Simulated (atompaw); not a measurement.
Pseudopotential generation for W: PAW (atompaw), PBE, scalar-relativistic.

tungsten, PAW, made with atompaw 4.2.0.5 (PBE, scalar-relativistic). Core [Kr] 4d10 4f14, reference 5s2 5p6 5d4.5 6s1.5 6p0. Waves: 5s (bound): rc 1.65 bohr; 6s (bound): rc 2.95 bohr; 5p (bound): rc 1.60 bohr; 6p (bound, empty): rc 2.00 bohr; 5d (bound): rc 2.95 bohr; 5d channel at 0.6 Ry: rc 2.95 bohr. Local part: troulliermartins scheme with l = 3 at 1 Ry, radius 2.80 bohr. Core correction: smooth core density matched at 2.15 bohr. Augmentation charge: sinc compensation charge, radius 2.65 bohr; PAW radius 2.95 bohr; waves and projectors: custom polynom vanderbiltortho.

Calculated quality:

```
Cutoffs needed                                           : 30 Ry and 50 Ry (the cutoffs (Ry, on a coarse ladder) from which the occupation-weighted sum of valence levels, in a spherical-Bessel basis at the reference potential, stays within 10 and 1 mRy of its value at 400 Ry)
Ghost test                                               : no extra level below or beside the all-electron valence levels (s, p, d, f tested) (spherical-Bessel basis up to 400 Ry, 20 bohr box)
Lowest eigenvalue of the overlap operator                : 0.35 (s channel)
Overlap eigenvalues printed by atompaw (projector basis) : 0.232, 0.685, 1.93, 25.5, 106, 2.65e+03
Share of each valence orbital outside the PAW sphere     : 5s 0 %, 6s 53 %, 5p 0 %, 6p 86 %, 5d 17 %
```

Generation and tests took about 19 s on one core of a shared server CPU.
